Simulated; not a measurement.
The lawrencium ion Lr77+, 26 electrons, occupied as [Ne] 3s2 3p5 3d8 4s1 (not the ground configuration). All-electron calculation, Dirac Kohn-Sham, XLYP, spin-unpolarised, spherical densities, point nucleus; open shells fill j = l - 1/2 first. Program: a radial shooting solver on a logarithmic mesh with Libxc functionals.

Unscreened Slater integrals over Kohn-Sham orbitals (hartree). Large and small components are both included. Empty in this configuration: 4p1/2.

integral           value
F0(4s1/2,4s1/2)   3.8292
F0(4s1/2,3d5/2)   4.7304
G2(4s1/2,3d5/2)  0.49068
F0(4s1/2,3d3/2)   4.7787
G2(4s1/2,3d3/2)  0.47725
F0(4s1/2,3p3/2)   4.6321
G1(4s1/2,3p3/2)  0.52137
F0(4s1/2,4p1/2)   3.8814
G1(4s1/2,4p1/2)   2.5102
F0(3d5/2,3d5/2)   7.7577
F2(3d5/2,3d5/2)   4.0135
F4(3d5/2,3d5/2)   2.5971
F0(3d5/2,3d3/2)   7.9370
F2(3d5/2,3d3/2)   4.0628
G2(3d5/2,3d3/2)   3.8988
G4(3d5/2,3d3/2)   2.5204
F0(3d5/2,3p3/2)   7.2048
F2(3d5/2,3p3/2)   3.4240
G1(3d5/2,3p3/2)   3.5498
G3(3d5/2,3p3/2)   2.3977
F0(3d5/2,4p1/2)   4.8544
G3(3d5/2,4p1/2)  0.52207
F0(3d3/2,3d3/2)   8.1356
F2(3d3/2,3d3/2)   4.1347
F0(3d3/2,3p3/2)   7.3482
F2(3d3/2,3p3/2)   3.3987
G1(3d3/2,3p3/2)   3.4074
G3(3d3/2,3p3/2)   2.2993
F0(3d3/2,4p1/2)   4.9091
G1(3d3/2,4p1/2)  0.51026
F0(3p3/2,3p3/2)   6.8976
F2(3p3/2,3p3/2)   3.3910
F0(3p3/2,4p1/2)   4.7510
G2(3p3/2,4p1/2)  0.56197
F0(4p1/2,4p1/2)   3.9420

Timing: the calculation behind this took 0.1 s of wall time on one thread (processor not recorded).
